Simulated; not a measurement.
Reactions of C$_{2}$H$_{10}$GeSi, SMILES `C[SiH2][CH2][GeH3]`.

Calculated with an electronic-structure code (gas phase, PBE0-D4/def2-TZVP geometries, no zero-point term in ΔE). CBS: MP2 limit from def2 TZ/QZ plus the TZ coupled-cluster correction, frozen cores. This one scheme is used for every species. Functionals use def2-TZVPP. Open shells (•) are unrestricted, without spin–orbit coupling. For Ga, Ge outer-core shells are correlated without core-valence functions, which leaves a few kJ/mol of doubt a bond. Scalar relativity is left out up to krypton. One conformer a species, not always the lowest.

```csv
reaction,ωB97M-V (kJ/mol),B2PLYP (kJ/mol),CCSD(T)/CBS(def2) (kJ/mol)
`C[SiH2][CH2][GeH3]` → `C[CH2][GeH3]` + `[SiH2]`,287,282,291
`C[SiH2][CH2][GeH3]` + H₂ → `C[SiH2]C` + GeH₄,-33,-38,-26
`C[SiH2][CH2][GeH3]` → `C[SiH](C)[GeH3]`,-25,-26,-23
`C[SiH2][CH2][GeH3]` + `C[SiH2]O` → `C[SiH2][O][GeH3]` + `C[SiH2]C`,-47,-54,-43
`C[SiH2][CH2][GeH3]` + `C=C(O)F` → `C=C(F)O[SiH2]C` + `[CH3][GeH3]`,-92,-99,-90
`C[SiH2][CH2][GeH3]` + `[SH][GaH2]` → `C[SiH2][S][GaH2]` + `[CH3][GeH3]`,-61,-63,-62
`C[SiH2][CH2][GeH3]` + `BO` → `BO[CH2][GeH3]` + `C[SiH3]`,108,101,111
`C[SiH2][CH2][GeH3]` + `C=NC1C=N1` → `[GeH3][CH]1C=N1` + `C=NC[SiH2]C`,49,46,50
`C[SiH2][CH2][GeH3]` + NH₃ → `N[SiH2][CH2][GeH3]` + CH₄,-54,-57,-52
`C[SiH2][CH2][GeH3]` → `[CH2][GeH3]`• + `C[SiH2]`•,399,374,398
```

Largest T1 diagnostic: 0.014, for `[SiH2]`.

Wall-clock times of runs on species here: PBE0-D4/def2-TZVP vibrational analysis (20 runs), 0.15 s to 3 min each. They ran on 2 to 4 threads of various AMD EPYC and Arm Neoverse processors (where recorded), plus one NVIDIA H100 GPU for one of the runs. Some shared hosts and GPUs; development build.
